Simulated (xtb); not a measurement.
xtb input:

```bash
xtb mol.xyz --gfn 1 --sp --chrg 0 --uhf 1
```
mol.xyz:
```
2

Rb    -0.00000000    -0.00000000    -0.41833162
O      0.00000000     0.00000000     1.93478374
```

**Question.** Predict the final energy.

**Answer.** -4.85516 Eh (GFN1-xTB).
